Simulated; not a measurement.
Species: Cf2+. Configuration: [Rn] 5f9 6d1 (not the ground configuration). Calculated with a radial shooting solver on a logarithmic mesh with Libxc functionals: scalar-relativistic Kohn-Sham, PBE, spin-unpolarised, spherical densities, finite nucleus; Fermi nuclear charge, rms radius 5.84 fm (estimated from 0.836 A^(1/3) + 0.57 fm). Some entries of the table are withheld. Estimate them.

orbital,occ.,eigenvalue (hartree),r(max) (bohr)
1s,2,-4979.738,0.007212
2s,2,(1),0.04370
2p,6,-774.9492,0.03806
3s,2,-246.4752,0.1242
3p,6,-197.2078,0.1286
3d,10,-158.4749,0.1055
4s,2,-65.57085,0.2757
4p,6,-49.51432,0.2978
4d,10,-34.76666,0.3003
4f,14,-19.66403,0.2577
5s,2,-15.47584,0.5636
5p,6,-10.36071,0.6294
5d,10,-5.36350,0.7031
6s,2,-2.72541,1.182
6p,6,-1.51815,1.429
5f,9,-0.82870,0.8640
6d,1,-0.53559,(2)

Answer. 
(1) 2s eigenvalue (hartree): -955.0108
(2) 6d r(max) (bohr): 2.065

The run behind this took 0.19 s (wall time) on one thread (processor not recorded).
